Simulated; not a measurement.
Consider the formal exchange of groups at the Si–H bond: `O[SiH2]I` + `CBSCN` → `CB[SiH](O)I` + `NCS`.

Gas-phase electronic energies from the program, PBE0-D4/def2-TZVP geometries. CCSD(T)/CBS adds triple-zeta CCSD(T) − MP2 to the extrapolated MP2 energy (def2 sets, frozen cores). DFT in def2-TZVPP. B3LYP here is the variant with VWN-RPA as its local correlation; programs differ in this. def2 core potentials past Kr. For I outer-core shells are correlated without core-valence functions, which leaves a few kJ/mol of doubt a bond. One conformer a species, not always the lowest.

`O[SiH2]I`:

Z-matrix (Å, degrees):
```
Si
I 1 2.446
O 1 1.635 2 111.4
H 1 1.475 2 108.7 3 116.9
H 1 1.482 2 105.7 3 -122.4
H 3 0.959 1 118.3 2 -55.5
```

`CBSCN`:

Z-matrix (Å, degrees):
```
C
B 1 1.560
H 1 1.096 2 109.7
H 1 1.091 2 114.8 3 -122.3
H 1 1.096 2 109.7 3 115.2
S 2 1.769 1 121.3 3 122.2
H 2 1.202 1 121.1 3 -57.7
C 6 1.855 2 103.0 1 -178.4
N 8 1.425 6 116.9 2 73.8
H 8 1.089 6 106.6 2 -49.6
H 8 1.091 6 104.7 2 -164.3
H 9 1.012 8 111.1 6 -62.5
H 9 1.012 8 111.7 6 58.1
```

`CB[SiH](O)I`:

Z-matrix (Å, degrees):
```
C
B 1 1.552
H 1 1.103 2 104.1
H 1 1.092 2 113.7 3 -114.4
H 1 1.091 2 115.7 3 116.7
Si 2 1.980 1 122.8 3 -104.6
H 2 1.199 1 120.9 3 79.2
I 6 2.492 2 88.8 1 -94.0
O 6 1.640 2 115.2 1 19.8
H 6 1.485 2 122.5 1 159.0
H 9 0.959 6 118.3 2 -173.0
```

`NCS`:

```xyz
8

N     1.135    0.021    0.081
C    -0.266    0.014    0.429
S    -1.248    1.137   -0.597
H     1.662   -0.561    0.722
H     1.278   -0.339   -0.854
H    -0.376    0.400    1.445
H    -0.757   -0.966    0.399
H    -1.428    0.294   -1.626
```

```json
{"level": "PBE0-D4", "ΔE (kJ/mol)": "123.0"}
{"level": "B3LYP", "ΔE (kJ/mol)": "127.8"}
{"level": "SCS-MP2/def2-QZVPP", "ΔE (kJ/mol)": "130.1"}
{"level": "MP2/CBS(def2)", "ΔE (kJ/mol)": "131.8"}
```

Question: What does CCSD(T)/CBS give? (Estimate.)

Answer: The calculation gave: +124.8 kJ/mol. The listed levels differ from it by -1.8, 3.0, 5.3, 7.0 kJ/mol.

Largest T1 diagnostic among the species: 0.013.

The D4 term adds −3.3 kJ/mol with B3LYP and −2.0 kJ/mol with PBE0; it sums over pairs of atoms, weighted by their polarisabilities, and B3LYP, whose exchange is more repulsive, gets the larger term.

CCSD(T)/CBS has its own doubt, a few kJ/mol and more with outer-core shells, so smaller differences from it don't rank the levels.

Wall times of runs on species here (6 to 13 atoms): PBE0-D4/def2-TZVPP single point (4 runs), 1.8 to 14 s each on 2 to 4 threads; MP2/def2-QZVPP single point (4 runs), 11 to 22 s each on 2 to 4 threads; PBE0-D4/def2-TZVP relaxation (4 runs), 16 s to 1.9 min each on 2 to 4 threads; PBE0-D4/def2-TZVP vibrational analysis (2 runs), 53 s to 1.7 min each on 2 threads; CCSD(T)/def2-TZVPP single point (4 runs), 24 s to 4.7 min each on 2 to 4 threads. They ran on AMD EPYC or Arm Neoverse V2. The hosts were shared with other jobs. The program was a development build.
